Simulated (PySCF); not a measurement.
PySCF input:

```python
from pyscf import gto, scf, mp, cc as ccmod

mol = gto.M(
    atom='''
    B    -1.16156737    0.43630842    0.02571076
    Cl    0.46529914   -0.11147966   -0.00413971
    H    -2.10224853   -0.28638796   -0.05817867
    ''',
    basis='cc-pvdz',
    charge=0,
    spin=1,
    verbose=4,
)

mf = scf.UHF(mol)
mf.conv_tol = 1e-10
mf.max_cycle = 100
mf.kernel()
mo, _, stable, _ = mf.stability(return_status=True)
if not stable:
    mf.kernel(mf.make_rdm1(mo, mf.mo_occ))
mp2 = mp.MP2(mf, frozen=6).run()
cc = ccmod.CCSD(mf, frozen=6)
cc.max_cycle = 100
cc.kernel()
et = cc.ccsd_t()
print(f'E(CCSD(T)) = {cc.e_tot + et:.9f}')
```

Predict the final energy.

-484.96324 Eh (CCSD(T)/cc-pVDZ).

It need not be the lowest isomer of its formula.
